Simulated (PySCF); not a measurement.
C2H6Ge (SMILES C=[CH][GeH3]), singlet, at a GFN2-xTB geometry; BHANDHLYP/6-31G* (PySCF).

Starting point, a job that works:

Input for PySCF:
```python
from pyscf import gto, scf, dft

mol = gto.Mole()
mol.atom = '''
    Ge    0.66414980   -0.23444849   -0.11534476
    C    -1.02603397    0.72240959   -0.13660217
    C    -2.06289268    0.41992095    0.62768879
    H     0.97554695   -0.80420693   -1.46232096
    H     0.63188073   -1.35020173    0.87528771
    H     1.79425346    0.67966910    0.23564313
    H    -1.10481185    1.55478471   -0.82604285
    H    -2.99185172    0.96973770    0.59511150
    H    -2.02425136   -0.40141430    1.32683419
'''
mol.basis = '6-31g*'
mol.verbose = 4
mol.build()

mf = dft.RKS(mol)
mf.xc = 'bhandhlyp'
mf.kernel()
```

It converges to -2156.41343 Eh.

Edit:
```diff
 mf = dft.RKS(mol)
-mf.xc = 'bhandhlyp'
+mf.xc = '0.5*HF + B88, LYP'
 mf.kernel()
```

**Question.** What does the program do after this edit?

**Answer.** The exchange weights add up to more than one. The run ends without an error, but with the wrong result: -2201.73935 Eh against -2156.41343 Eh for the correct input (-45.33 Eh). Signs: functional in use 0.5*HF + B88, LYP in place of bhandhlyp.

Edit:
```diff
 mf = dft.RKS(mol)
-mf.xc = 'bhandhlyp'
+mf = mf.define_xc_('0.5*HF + 0.5*B88, LYP', xctype='GGA')
 mf.kernel()
```

**Question.** What happens when this is run?

**Answer.** The hybrid was given through define_xc_ with an HF term. The run ends without an error, but the exact-exchange term is dropped: -2111.81284 Eh against -2156.41343 Eh for the correct input.

Edit:
```diff
 mf = dft.RKS(mol)
-mf.xc = 'bhandhlyp'
+mf.xc = '50*HF + 0.5*B88, LYP'
 mf.kernel()
```

**Question.** What happens when this is run?

**Answer.** Exact exchange was typed in per cent. The run doesn't converge: `SCF not converged.`.
